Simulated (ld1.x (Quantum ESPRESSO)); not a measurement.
# Scattering properties, TM potential for Er

```json
{
  "Element": "Er (Z = 68)",
  "Generator": "ld1.x (Quantum ESPRESSO) 7.5",
  "Type": "norm-conserving Troullier–Martins (Kleinman–Bylander form)",
  "Functional": "PBE",
  "Relativity": "scalar-relativistic",
  "Frozen core": "[Kr] 4d10",
  "Valence charge": "22",
  "Reference configuration": "4f12 5s2 5p6 5d0 6s1 6p1",
  "Partial waves": "5s (bound): rc 2.15 bohr; 5p (bound): rc 1.65 bohr; 4f (bound): rc 0.65 bohr; 5d (bound, empty): rc 2.60 bohr",
  "Local potential": "the d channel",
  "Core correction": "none"
}
```

Occupied shells without a wave of their own: 6p, 6s. They enter only through the test configuration that unscreens the potential.

The phase is arctan(r·u′/u) with u = r·R(r), unwrapped; energies in Ry, scanned from -6 to 5 Ry. A pole is an energy at which the radial function vanishes at the test radius. The pseudo phase is shifted by a multiple of π to meet the all-electron one at the reference energy, and phase errors are pseudo minus all-electron; the curves can meet again beyond the range given. Levels narrower than the energy grid can be missing from the lists of poles.

Problem. For each channel, where are the poles, and over which energies does the pseudopotential scatter like the atom?

Solution.

```json
{"channel": "s", "radius (bohr)": "2.86", "reference energy (Ry)": "-3.93", "poles, all-electron": "-3.89, 2.41", "poles, pseudo": "-3.89, 2.83", "unbroken range about the reference energy with phases within 0.05 rad": "below -0.7", "phase error 1 Ry above the reference energy (rad)": "+0.002"}
{"channel": "p", "radius (bohr)": "2.86", "reference energy (Ry)": "-2.05", "poles, all-electron": "-1.91, 3.85", "poles, pseudo": "-1.91, 2.62", "unbroken range about the reference energy with phases within 0.05 rad": "below 0.0", "phase error 1 Ry above the reference energy (rad)": "-0.004"}
{"channel": "d", "radius (bohr)": "2.86", "reference energy (Ry)": "-0.14", "poles, all-electron": "0.69", "poles, pseudo": "0.69", "unbroken range about the reference energy with phases within 0.05 rad": "the whole range", "phase error 1 Ry above the reference energy (rad)": "+0.000"}
{"channel": "f", "radius (bohr)": "2.86", "reference energy (Ry)": "-0.34", "poles, all-electron": "-0.31, 3.67", "poles, pseudo": "-0.31, 3.98", "unbroken range about the reference energy with phases within 0.05 rad": "-0.3 to 1.2", "phase error 1 Ry above the reference energy (rad)": "+0.011"}
```

A Bessel basis up to 400 Ry misses an occupied level by 0.21 Ry, so cutoffs and ghosts were not judged. The potential misses its own reference levels by up to 0.3 eV.

Phases in the d channel:

```csv
E (Ry),all-electron,pseudo
-6.00,1.425,1.425
-5.48,1.418,1.418
-4.96,1.410,1.410
-4.44,1.400,1.400
-3.92,1.389,1.389
-3.40,1.374,1.374
-2.88,1.355,1.355
-2.36,1.328,1.328
-1.84,1.288,1.288
-1.32,1.217,1.218
-0.80,1.046,1.046
-0.28,0.123,0.123
0.24,-1.332,-1.332
0.76,-1.590,-1.590
1.28,-1.710,-1.710
1.80,-1.824,-1.824
2.32,-2.011,-2.014
2.84,-2.550,-2.570
3.36,-3.833,-3.865
3.88,-4.346,-4.360
4.40,-4.515,-4.523
4.92,-4.598,-4.605
```

Timing: the run behind this needed 4.1 s of wall time on one thread (processor not recorded).
